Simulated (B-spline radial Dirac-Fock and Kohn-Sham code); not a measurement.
X-ray form factors of hassium in several charge states

The computed values come from a radial finite-basis atomic code: relativistic Hartree-Fock (Dirac-Fock) wave functions, averaged over the configuration.

Configurations: Hs⁸⁺ [Rn] 5f14; Hs³¹⁺ [Xe] 4f14 5d9; Hs³²⁺ [Xe] 4f14 5d8; Hs³⁷⁺ [Xe] 4f14 5d3; Hs³⁹⁺ [Xe] 4f14 5d1. The first column is f₀ of Hs⁸⁺, the others are differences from it.

| s (Å⁻¹) | Hs⁸⁺ | Δ Hs³¹⁺ | Δ Hs³²⁺ | Δ Hs³⁷⁺ | Δ Hs³⁹⁺ |
| --- | --- | --- | --- | --- | --- |
| 0 | 100.000 | -23.000 | -24.000 | -29.000 | -31.000 |
| 0.05 | 99.405 | -22.564 | -23.556 | -28.519 | -30.505 |
| 0.1 | 97.672 | -21.305 | -22.273 | -27.125 | -29.070 |
| 0.15 | 94.947 | -19.358 | -20.288 | -24.958 | -26.836 |
| 0.2 | 91.445 | -16.920 | -17.797 | -22.223 | -24.011 |
| 0.25 | 87.413 | -14.213 | -15.026 | -19.154 | -20.830 |
| 0.3 | 83.095 | -11.454 | -12.195 | -15.978 | -17.526 |
| 0.35 | 78.707 | -8.826 | -9.487 | -12.892 | -14.298 |
| 0.4 | 74.416 | -6.460 | -7.037 | -10.043 | -11.297 |
| 0.45 | 70.337 | -4.435 | -4.928 | -7.524 | -8.621 |
| 0.5 | 66.538 | -2.783 | -3.192 | -5.380 | -6.319 |
| 0.6 | 59.867 | -0.546 | -0.798 | -2.214 | -2.850 |
| 0.7 | 54.360 | +0.544 | +0.421 | -0.335 | -0.704 |
| 0.8 | 49.808 | +0.885 | +0.858 | +0.608 | +0.453 |
| 0.9 | 45.997 | +0.816 | +0.850 | +0.942 | +0.939 |
| 1 | 42.753 | +0.571 | +0.635 | +0.915 | +1.004 |
| 1.1 | 39.942 | +0.289 | +0.358 | +0.699 | +0.828 |
| 1.2 | 37.465 | +0.040 | +0.098 | +0.409 | +0.538 |
| 1.4 | 33.213 | -0.268 | -0.252 | -0.137 | -0.074 |
| 1.6 | 29.571 | -0.352 | -0.373 | -0.459 | -0.481 |
